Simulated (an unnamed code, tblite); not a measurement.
Cost and result up the ladder for OsCp(CO)2(CN) (C8H5NO2Os) (17 atoms). The state is a singlet with charge 0. Geometry: PBE-D4/def2-SVP.

| atom | x (Å) | y (Å) | z (Å) |
| --- | --- | --- | --- |
| Os1 | 0.5555 | 0.2451 | -0.2739 |
| C2 | -0.5833 | -0.5380 | 1.5801 |
| C3 | -0.8360 | -1.4473 | 0.4985 |
| C4 | -1.5272 | -0.7462 | -0.5389 |
| C5 | -1.7126 | 0.6211 | -0.0990 |
| C6 | -1.1327 | 0.7461 | 1.2035 |
| H7 | -0.0900 | -0.7824 | 2.5274 |
| H8 | -0.5095 | -2.4939 | 0.4554 |
| H9 | -1.8700 | -1.1736 | -1.4883 |
| H10 | -2.2330 | 1.4118 | -0.6529 |
| H11 | -1.1263 | 1.6533 | 1.8205 |
| C12 | 1.8784 | 1.3885 | 0.4328 |
| O13 | 2.6602 | 2.1064 | 0.9079 |
| C14 | 0.8728 | 0.9250 | -2.0061 |
| O15 | 1.0149 | 1.3451 | -3.0810 |
| C16 | 1.9513 | -1.1748 | -0.5782 |
| N17 | 2.6877 | -2.0865 | -0.7076 |

The unnamed code on 2 threads of AMD EPYC 7R13 on a shared host and a share (18 GiB) of an NVIDIA H100 80GB HBM3; xTB runs through tblite. Times are rough, summed over both states, and most runs start from the orbitals of an earlier one. PBE0-D4/def2-TZVP serves as the yardstick here, not as an exact answer. The other state is a doublet.

In the def2 sets Os takes a core potential; there is no spin–orbit coupling. The xTB rows come from tblite. B3LYP takes the VWN-RPA correlation. HSE06 is defined as in plane-wave codes, on full-range PBE exchange. Single mean-field runs in def2-TZVP are fitted with def2-universal-jkfit.

Raw xTB energies of ions are shifted by several eV.

```
                            level  functions  wall time  vertical IE (eV)  difference from PBE0-D4/def2-TZVP (eV)
                         GFN2-xTB         58          -             13.36                                    4.55
                         GFN1-xTB         63          -             14.61                                    5.80
              revPBE-D4/def2-TZVP        411      5.4 s              8.63                                   -0.18
               B3LYP-D4/def2-TZVP        411      5.5 s              8.82                                    0.01
                 PBE-D4/def2-TZVP        411      7.7 s              8.66                                   -0.15
r2SCAN-D4/def2-TZVP (with forces)        411      9.7 s              8.69                                   -0.12
 HSE06-D4/def2-TZVP (with forces)        411       10 s              8.80                                   -0.01
                PBE0-D4/def2-TZVP        411       13 s              8.81                                    0.00
```
